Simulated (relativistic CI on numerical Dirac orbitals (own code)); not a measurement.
# Calculated levels, Ra²³⁺

Calculated at this level of theory: Dirac-Coulomb-Breit CI, orbitals from a KLI potential per configuration, a model potential for QED, unscaled Slater integrals (own radial code, finite nucleus).

Configuration list (outside the closed core [Kr] 4d10): 4f¹⁴5s²5p³, 4f¹⁴5s5p⁴, 4f¹⁴5s²5p²5d, 4f¹⁴5s5p³5d, 4f¹⁴5s²5p²5f, 4f¹³5s²5p⁴, 4f¹⁴5s5p³5f, 4f¹⁴5s²5p²5g, 4f¹⁴5p⁴5d, 4f¹⁴5s²5p²6s, 4f¹⁴5s5p²5d², 4f¹⁴5s5p³5g, 4f¹⁴5s²5p5d5f, 4f¹⁴5s²5p²6p, 4f¹³5s²5p³5d, 4f¹⁴5p⁴6s, 4f¹⁴5s5p³6s, 4f¹⁴5s²5p²6d, 4f¹⁴5s5p²5d6s, 4f¹⁴5s²5p5f6s, 4f¹⁴5p⁵, 4f¹³5p⁶, 4f¹⁴5s²5p5d², 4f¹⁴5s²5d³, 4f¹⁴5s5p5d³, 4f¹⁴5s²5d²5f, 4f¹⁴5s5p5d²5f, 4f¹⁴5p³5d², 4f¹⁴5p²5d³, 4f¹⁴5p²5d²5f, 4f¹³5p⁴5d², 4f¹⁴5s²5p5f², 4f¹⁴5s²5d5f², 4f¹⁴5s5p5d5f², 4f¹⁴5s²5f³, 4f¹⁴5s5p5f³, 4f¹⁴5s²5p5d6s, 4f¹⁴5s²5d²6s, 4f¹⁴5s5p5d²6s, 4f¹⁴5s²5d5f6s, 4f¹⁴5s5p5d5f6s, 4f¹⁴5p⁴5f, 4f¹³5p⁵5f, 4f¹⁴5s5p²5d5f, 4f¹⁴5p²5d5f², 4f¹⁴5s²5p6s², 4f¹⁴5s²5d6s², 4f¹⁴5s5p5d6s², 4f¹⁴5s²5f6s², 4f¹⁴5s5p5f6s². Double excitations out of closed p, d and f shells are left out; levels of such configurations are missing from the list, as are those of other unlisted configurations, and high levels can miss mixing partners. These lack a partner that the ground configuration has and come out too high: 4f¹³5s²5p³5d, 4f¹⁴5s²5p²5g, 4f¹⁴5s5p³5g, 4f¹⁴5s²5p²6p, 4f¹⁴5s²5p²6d.

The lowest level is 4f¹⁴5s²5p³ ²P°3/2, with 46 % of that term; Hund's rules for 4f¹⁴5s²5p³ give ⁴S° with J = 3/2, of which the calculation keeps J, while another term leads.

```tsv
No.	Configuration	Term	J	E (cm⁻¹)	%	Lifetime (s)
1	4f¹⁴5s²5p³	²P°	3/2	0	46	
2	4f¹⁴5s²5p³	⁴S°	3/2	366784	54	1.06e-06
3	4f¹⁴5s²5p³	²D°	5/2	392343	99	3.97e-06
4	4f¹⁴5s²5p³	²P°	1/2	424598	99	1.43e-06
5	5p²(1S)5d	²D	3/2	728010	37	1.29e-10
6	4f¹⁴5s²5p³	²P°	3/2	796270	52	4.96e-07
7	5s5p⁴(3P)	⁴P	5/2	801048	36	3.97e-11
8	5s5p⁴(3P)	⁴P	5/2	863848	35	4.85e-12
9	5s5p⁴(1S)	²S	1/2	906196	56	7.53e-12
10	5s5p⁴(3P)	²P	3/2	917175	35	3.65e-12
11	5p²(1D)5d	²F	5/2	1094848	46	1.57e-10
12	5p²(3P)5d	⁴F	3/2	1094917	35	2.99e-11
13	5p²(3P)5d	⁴D	1/2	1096259	78	1.49e-10
14	5p²(1D)5d	²G	7/2	1119203	45	1.30e-06
15	5s5p⁴(3P)	⁴P	3/2	1160420	32	1.13e-10
16	5p²(3P)5d	⁴D	7/2	1164072	48	1.67e-09
17	5p²(1D)5d	²F	5/2	1177669	31	3.28e-12
18	5p²(1D)5d	²D	5/2	1185500	39	1.56e-12
19	5p²(1D)5d	²D	3/2	1188472	32	8.85e-13
20	5p²(1D)5d	²G	9/2	1191127	59	2.63e-05
21	5p²(1D)5d	²P	1/2	1191943	37	1.10e-12
22	5p²(3P)5d	²D	3/2	1249497	32	4.28e-12
23	5p²(1D)5d	²F	7/2	1254744	50	3.06e-12
24	5p²(3P)5d	²F	5/2	1257785	32	1.76e-12
25	5p²(1D)5d	²S	1/2	1259551	35	3.61e-12
26	5p²(1D)5d	²P	3/2	1276803	34	2.73e-12
27	5s5p⁴(1D)	²D	5/2	1298221	52	2.37e-12
28	5s5p⁴(3P)	²P	3/2	1341049	44	1.74e-12
29	5s5p⁴(3P)	²P	1/2	1345482	40	1.47e-12
30	4f¹³5p⁴(3P)	⁴G°	11/2	1474180	72	7.81e-05
```

Energies count from the lowest computed level; ° marks odd parity; lifetimes are radiative, by E1, M1, E2, M2, E3 decay to levels of this space only. Percentages are summed over parent terms; the parents shown are those of the largest component, closed shells are left out there.

The mean weight of the leading LS term, summed over parents, in these 30 levels is 47 %, and that of the leading jj configuration (from the same eigenvectors) 82 %, so jj coupling describes them better and the LS labels are nominal.

At this charge energies of transitions that change n are usually good to better than 1 %, and those within a shell (Δn = 0) to a few per cent.

LS names give the leading component of a level, which can be under half, so a name can repeat, a term be missing and a line seem to break the LS rules.

Timing: the calculation behind this took 24 s of wall time on one thread of Intel Xeon Platinum 8259CL (Skylake/Cascade Lake). The host was shared with other jobs, which can slow a run.
